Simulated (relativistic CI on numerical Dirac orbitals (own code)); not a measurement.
Line list: Electric-dipole lines, Fm79+

Computed by Dirac-Coulomb-Breit CI, separate exchange-only KLI orbitals for each configuration, QED by a radiative potential, unscaled Slater integrals (own radial code, finite nucleus).

Configurations in the expansion (outside the closed core [Ne]): 3s²3p⁶3d³, 3s²3p⁵3d⁴, 3s3p⁶3d⁴, 3s²3p⁶3d²4s, 3s²3p⁶3d²4p, 3s²3p⁶3d²4d, 3s²3p⁵3d³4s, 3s²3p⁶3d²4f, 3s²3p⁵3d³4p, 3s²3p⁶3d4s4p, 3s3p⁶3d³4s, 3p⁶3d⁵, 3p⁵3d⁶, 3p⁵3d⁵4s, 3s²3p⁶3d4s², 3s²3p⁶4s²4p, 3s²3p⁶4s²4d, 3s²3p⁶3d4s4d, 3s²3p⁶4s4p4d, 3s²3p⁶4s4d², 3s²3p⁵3d4s²4d. Double excitations out of closed p, d and f shells are left out; levels of such configurations are missing from the list, as are those of other unlisted configurations, and high levels can miss mixing partners. These lack a partner that the ground configuration has and come out too high: 3s²3p⁵3d³4p.

```
λ vac (Å)                   Lower                    Upper   A (s⁻¹)  log gf  S velocity/length
   6.0765     3s²3p⁶3d³ ²G7/2 [5]   3s²3p⁵3d⁴ ²D°5/2 [146]  3.59e+13    0.08               0.89
   6.1014     3s²3p⁶3d³ ²H9/2 [4]   3s²3p⁵3d⁴ ²F°7/2 [144]  5.65e+13    0.40               0.89
   6.1262     3s²3p⁶3d³ ⁴F7/2 [9]   3s²3p⁵3d⁴ ²F°5/2 [161]  3.93e+13    0.12               0.89
   6.1364   3s²3p⁶3d³ ²H11/2 [12]   3s²3p⁵3d⁴ ²G°9/2 [167]  4.83e+13    0.44               0.89
   6.1587    3s²3p⁶3d³ ²F7/2 [15]   3s²3p⁵3d⁴ ²F°7/2 [169]  4.33e+13    0.29               0.90
   6.1749   3s²3p⁶3d³ ²H11/2 [12]  3s²3p⁵3d⁴ ²H°11/2 [162]  5.42e+13    0.57               0.90
   6.1758     3s²3p⁶3d³ ²D3/2 [1]   3s²3p⁵3d⁴ ⁴D°1/2 [137]  7.66e+13   -0.06               0.89
   6.2008     3s²3p⁶3d³ ²D5/2 [7]   3s²3p⁵3d⁴ ²D°5/2 [146]  3.99e+13    0.14               0.89
   6.2574     3s²3p⁶3d³ ²G7/2 [5]   3s²3p⁵3d⁴ ²G°7/2 [142]  2.13e+13    0.00               0.90
   6.2696     3s²3p⁶3d³ ²H9/2 [4]   3s²3p⁵3d⁴ ²H°9/2 [140]  2.99e+13    0.25               0.90
   6.4812  3s²3p⁵3d⁴ ²H°11/2 [23]     3s3p⁶3d⁴ ²G9/2 [171]  4.79e+13    0.48               0.96
   15.330   3s²3p⁶3d³ ²H11/2 [12]   3s²3p⁵3d⁴ ²G°9/2 [121]  5.98e+12    0.32               0.76
   15.408     3s²3p⁶3d³ ²D3/2 [1]    3s²3p⁵3d⁴ ²D°3/2 [32]  5.98e+12   -0.07               0.78
   15.454     3s²3p⁶3d³ ²G7/2 [5]    3s²3p⁵3d⁴ ²F°5/2 [77]  4.83e+12    0.02               0.76
   15.473     3s²3p⁶3d³ ²H9/2 [4]    3s²3p⁵3d⁴ ²H°9/2 [76]  5.72e+12    0.31               0.78
   15.506     3s²3p⁶3d³ ²D5/2 [7]    3s²3p⁵3d⁴ ²D°5/2 [83]  5.89e+12    0.11               0.78
   15.526     3s²3p⁶3d³ ²G7/2 [5]    3s²3p⁵3d⁴ ²G°7/2 [75]  4.72e+12    0.14               0.78
   15.592     3s²3p⁶3d³ ²D3/2 [1]    3s²3p⁵3d⁴ ²F°5/2 [31]  5.38e+12    0.07               0.79
   15.717    3s²3p⁶3d³ ⁴F9/2 [10]   3s²3p⁵3d⁴ ²H°9/2 [109]  4.51e+12    0.22               0.78
   15.803   3s²3p⁶3d³ ²H11/2 [12]  3s²3p⁵3d⁴ ²H°11/2 [112]  4.52e+12    0.31               0.78
```

Terms are leading LS components. Brackets give the number of a level in order of energy, since labels repeat. The list gives strong lines, with weight on those to low levels, among the lowest 200 of 2203 levels, so that lines to higher ones, which can be the strongest, are missing. Levels whose partners in the same complex of configurations lie outside the list can be far off, and so can their lines. Rates are taken at the computed energies, electric ones in the length gauge. A velocity-to-length ratio far from 1 marks an uncertain rate.

At this charge energies of transitions that change n are usually good to better than 1 %, and those within a shell (Δn = 0) to a few per cent.

LS names give the leading component of a level, which can be under half, so a name can repeat, a term be missing and a line seem to break the LS rules.

The run behind this took 1.2 s (wall time) on one thread of Arm Neoverse V2. The host was shared with other jobs.
